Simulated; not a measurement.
Coulomb parameter of the 4f shell of the ytterbium ion Yb2+ in the model configuration [Xe] 4f12 5d2, as a second difference U = [E(n + 0.5) + E(n - 0.5) - 2 E(n)] / (0.5)^2 with all orbitals relaxed. "Bare": the charge of the atom changes with n. "Screened": the 5d shell takes up the change at fixed total charge, which measures U(4f,4f) + U(5d,5d) - 2 U(4f,5d). All-electron calculation, Dirac Kohn-Sham, PBE, spin-unpolarised, spherical densities, finite nucleus; open shells are shared between the two j in proportion to 2j + 1; Fermi nuclear charge, rms radius 5.3108 fm. Program: a radial shooting solver on a logarithmic mesh with Libxc functionals. Estimate both.

Answer. U(bare) = 18.854 eV, U(screened by 5d) = 6.057 eV.

Timing: 5 timed runs behind this took 0.19 s of wall time each, on one thread (processor not recorded).
